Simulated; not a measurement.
Question: These are the eigenvalues of the occupied orbitals of an atom or ion with whole-number occupations (eV). Calculated with a radial shooting solver on a logarithmic mesh with Libxc functionals: scalar-relativistic Kohn-Sham, r2SCAN, spin-unpolarised, spherical densities, finite nucleus; meta-GGA in the generalised Kohn-Sham scheme; Fermi nuclear charge, rms radius of each element as measured or else 0.836 A^(1/3) + 0.57 fm.

orbital  eigenvalue
1s        -202026.8
2s        -41551.05
2p        -30792.62
3s        -11208.58
3p        -8340.794
3d        -6661.470
4s        -3242.512
4p        -2314.123
4d        -1673.149
4f        -1088.024
5s        -858.7886
5p        -550.7892
5d        -315.2426
6s        -164.6390
5f        -100.0348
6p         -79.3949
6d         -17.8063
7s         -16.0353
7p          -3.1902

Which element is it, and in what charge state? The configuration may be excited.

Answer: Z = 114, flerovium, charge 0: Fl in [Rn] 5f14 6d10 7s2 7p2. The list shows which subshells hold electrons but not how many an open one holds; the 1s level, -7424.3 hartree, gives Z - s = 121.9 by -(Z - s)^2/2, which with screening and relativity narrows Z to a few neighbours, and the depths of the outer levels then fix element, charge and occupations together.

The calculation behind this took 0.14 s on one thread (processor not recorded).
